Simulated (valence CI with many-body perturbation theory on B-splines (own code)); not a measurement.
**Hyperfine factors and g values of Lv51+**

Computed by valence CI with perturbative core correlation (CI+MBPT): five valence electrons over a frozen Dirac-Fock core [Kr] 4d10 4f14, a basis of 9 s, 9 p, 8 d, 6 f, 3 g, 1 h functions for each j, with the one-electron correlation potential Σ1 (screened to all orders), the two-electron term Σ2, the three-electron term Σ3, Breit, model QED; selected single and double excitations, second order for the rest (own B-spline code, finite nucleus).

No measured spectrum was set against this ion. As an estimate, large intervals hold to a few tenths of a per cent, small ones and those within an open d or f shell to about a per cent. The list stops below the first excitations out of the core. The start configuration was taken from a lighter ion of the sequence.

A/g_I is the dipole constant over the nuclear g factor μ/I (μ in nuclear magnetons, uniformly magnetised nucleus), B/Q the quadrupole constant per barn. Both hold the static response of the core; the bare values leave it out. Large factors of s and p1/2 electrons are usually good to 5 to 10 %; those of open d and f shells near neutrality can be off by tens of per cent, and small factors of p3/2, d and f electrons come from cancelling terms and can be off by a factor of two or in sign, in half-filled shells by more. B is blank for J = 1/2, where it vanishes, and for nearly pure S terms. Energies count from the lowest level.

Levels are named by their leading jj configuration (3d3/2^4 stands for four electrons in 3d with j = 3/2), which in mixed levels can hold well under half, so a name can repeat and another be missing.

| Level | E (cm⁻¹) | g | A/g_I (MHz) | A/g_I bare | B/Q (MHz/b) | B/Q bare |
| --- | --- | --- | --- | --- | --- | --- |
| (5s^2 5p1/2^2 5p3/2) J=3/2 | 0 | 1.335 | 90000 | 84000 | 241000 | 231000 |
| (5s^2 5p1/2^2 5d3/2) J=3/2 | 1479600 | 0.790 | 51400 | 47900 | 46800 | 42700 |
| (5s^2 5p1/2^2 5d5/2) J=5/2 | 1979700 | 1.198 | 15300 | 14600 | 31100 | 26800 |
| (5s^2 5p1/2 5p3/2^2) J=3/2 | 2724700 | 1.462 | -659000 | -641000 | 13400 | 12900 |
| (5s^2 5p1/2 5p3/2^2) J=5/2 | 2760300 | 1.194 | 839000 | 810000 | 814 | 854 |
| (5s^2 5p1/2 5p3/2^2) J=1/2 | 2813700 | 0.657 | 3840000 | 3710000 |  |  |

The run behind this took 81 s of wall time on one thread of Intel Xeon 6975P-C (Granite Rapids). The host was shared with other jobs.
